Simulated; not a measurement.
The gradient vanishes at this geometry of C2H5Cl2Si (point group Cs).

```xyz
10

C     -0.8223    -1.5195    -0.3359
Si     0.4539    -0.3207     0.2208
C      0.0199     1.4756    -0.0349
Cl     2.2076    -0.7212    -0.8136
Cl     0.7890    -0.6305     2.2447
H     -0.8423    -1.9152    -1.3539
H     -1.6020    -1.8908     0.3332
H      0.8374     2.1171     0.3231
H     -0.8955     1.7275     0.5193
H     -0.1458     1.6777    -1.1028
```
Charge 0, spin multiplicity 2.

Question: Is this stationary point a minimum or a saddle point for PBE/def2-TZVP, unrestricted? Give the evidence from the Hessian.

Answer: First-order saddle, 64i cm⁻¹. Vibrational wavenumbers (cm⁻¹): 64i, 150, 165, 167, 216, 219, 232, 452, 527, 568, 689, 703, 745, 799, 816, 1230, 1337, 1397, 1398, 2977, 3064, 3066, 3068, 3166. The lowest imaginary mode moves mainly H7, H6. Stepping along it and relaxing lowers the energy by 0.29 kcal/mol: the bonds are kept (that point against this one: another conformation, C–Si–C–H torsions 0/60/180° against 60/89/91/180°), and the point group is then Cs (minimum). At the final point <S²> = 0.75.
